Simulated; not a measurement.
Reactions of `C/C=C\C(C)C`.

Computed with an electronic-structure code on PBE0-D4/def2-TZVP structures; ΔE is electronic, products minus reactants. CCSD(T)/CBS is the MP2 limit (def2-TZVPP, def2-QZVPP) plus CCSD(T) − MP2 in def2-TZVPP, frozen cores. This one scheme is used for every species. Double bonds are as drawn, so ΔE can hold a change between cis and trans. Functionals use def2-TZVPP. For Ge outer-core shells are correlated without core-valence functions, which leaves a few kJ/mol of doubt a bond. Scalar relativity is left out up to krypton. One conformer a species, not always the lowest.

```tsv
reaction	CCSD(T)/CBS(def2) (eV)
`C/C=C\C(C)C` → `C=CCC(C)C`	0.06
`C/C=C\C(C)C` → `C/C=C\CCC`	0.04
`C/C=C\C(C)C` + `BB(C)O` → `BB(C)OC` + `C/C=C\CC`	?
`C/C=C\C(C)C` + ethane → `C/C=C\CC` + propane	0.06
`C/C=C\C(C)C` + `[NH2][GeH2][OH]` → `C[NH][GeH2][OH]` + `C/C=C\CC`	0.41
`C/C=C\C(C)C` → `C1CCCCC1`	?
```

(1) Fill in the missing values. (Best estimate.)

Largest T1 diagnostic: 0.013, for `BB(C)OC`.

Answers

(1) The program gave: `C/C=C\C(C)C` + `BB(C)O` → `BB(C)OC` + `C/C=C\CC`: +0.59 eV; `C/C=C\C(C)C` → `C1CCCCC1`: -0.55 eV.

Wall-clock time of a run on species here: CCSD(T)/def2-QZVPP single point, 4.8 min. It ran on 2 threads (processor not recorded). Development build of the program.
